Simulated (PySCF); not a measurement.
Compounds:

A. methoxyacetic acid
B. diacetone alcohol
C. `InChI=1S/C7H8FNSi/c1-3-10(2)9-6-4-5-7(9)8/h1,4-6,10H,2H3/t10-/m0/s1`

Spectrum 1. $^{1}$H NMR (300 MHz, computed): δ 4.42 (br s, 1H), 2.18 (s, 2H), 2.16 (s, 3H), 1.08 (s, 6H). $^{13}$C{$^{1}$H} NMR (computed): δ 219.9 (C), 68.4 (C), 53.9 (CH2), 33.7 (CH3), 30.2 (CH3).

Spectrum 2. $^{1}$H NMR (300 MHz, computed): δ 5.55 (br s, 1H), 3.88 (s, 2H), 3.44 (s, 3H). $^{13}$C{$^{1}$H} NMR (computed): δ 174.6 (C), 67.8 (CH2), 58.4 (CH3).

Spectrum 3. $^{1}$H NMR (300 MHz, computed): δ 6.20 (m, 1H), 6.08 (m, 1H), 5.74 (m, 1H), 4.95 (m, 1H), 2.48 (d, 1H), 0.63 (d, 3H). $^{13}$C{$^{1}$H} NMR (computed): δ 158.6 (C), 118.0 (CH), 115.3 (CH), 105.7 (CH), 93.3 (CH), 86.0 (C), -0.9 (CH3).

[PySCF 2.14: J: B3LYP/pcJ-1 (spin–dipole term left out of most H,H and C,H couplings); NMR shieldings at PBE0/pcSseg-1/GIAO; structure optimised with PBE0-D3(BJ)/def2-SVP; non-relativistic; in vacuum; one averaged value for each set of equivalent atoms; a single conformation]

Chemical shifts δ = σref − σ; $^{1}$H (σref 31.27), $^{13}$C (σref 184.41) against TMS, all at this level. Multiplet labels drop J under 1 Hz and among equivalent protons, and merge close values. Unscaled 3J(H,H) run several per cent high. Splittings of carbon signals by F and P are missing where no couplings were computed. Where no couplings were computed, multiplicities follow the n + 1 count of equivalent neighbours, and m marks all less simple cases (inequivalent or close neighbours, rings, F or P nearby). Acid and N–H amide carbonyl carbons lie up to 10 ppm further downfield in solution (hydrogen bonding). Shifts are as computed. Against solution values, carbons near 30 ppm lie about +2 ppm off and those near 130 ppm about +5 ppm. Of 1211 compounds with measured shifts, 218 miss one by over three times the rms of a fit or turn the order of signals round; such compounds aren't used in these exercises. OH and NH positions are gas-phase values without hydrogen bonding to other molecules.

Which spectrum belongs to which compound?

## Answers

1–B, 2–A, 3–C.

- Spectrum 1 (B): 5 $^{13}$C signals; δC 219.9 is a ketone carbonyl carbon; δC 68.4 is a fully substituted sp3 carbon bonded to O.
- Spectrum 2 (A): 3 $^{13}$C signals; δC 174.6 is a carboxylic acid carbon; δC 67.8 is an sp3 CH2 bonded to O, α to a carbonyl.
- Spectrum 3 (C): 7 $^{13}$C signals; δC 158.6 is an aromatic carbon bearing fluorine; δC 86.0 is an alkyne carbon.

Wall-clock times: PBE0/pcSseg-1 NMR shielding (3 runs, 12 to 20 atoms), 18 s to 2.4 min each; B3LYP/pcJ-1 indirect spin-spin coupling (12 atoms), 32 s. They ran on one thread of Intel Xeon at 2.5 GHz (where recorded). This isn't a like-for-like benchmark. Some hosts were shared with other jobs.
